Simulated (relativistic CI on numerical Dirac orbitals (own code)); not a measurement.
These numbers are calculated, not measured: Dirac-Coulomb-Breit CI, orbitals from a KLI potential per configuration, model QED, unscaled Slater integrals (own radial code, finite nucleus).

The strongest absorption lines from the ground level of an ion, among the configurations computed and to levels below about 2690 eV (vacuum wavelength in Å, gf): 6.0165 (0.13), 7.9906 (0.81), 15.616 (2), 31.583 (1.6), 48.169 (0.039).

Task: Which ion is it?
A. Md⁶³⁺
B. Cm⁶⁰⁺
C. Md⁶⁷⁺
D. Md⁶⁵⁺

Result: D. Md⁶⁵⁺ has 36 electrons and the ground level 4s²4p⁶ ¹S0; the strongest line goes to 4s²4p⁵4d ³D°1. The pattern of lines fixes the number of electrons, and along that sequence the line energies rise steadily with the charge (about as its square where n changes within one kind of shell, about linearly where n is kept but much faster in heavy ions where fine structure, which grows about as Z⁴, sets the gap, and irregularly where shells cross), which fixes Z. Configurations outside the model, such as inner-shell arrays, can give stronger lines. At this charge energies of transitions that change n are usually good to better than 1 %, and those within a shell (Δn = 0) to a few per cent.

LS names give the leading component of a level, which can be under half, so a name can repeat, a term be missing and a line seem to break the LS rules.

Run time: the run behind this took 0.9 s on one thread of Intel Xeon 6975P-C (Granite Rapids). The host was shared with other jobs.
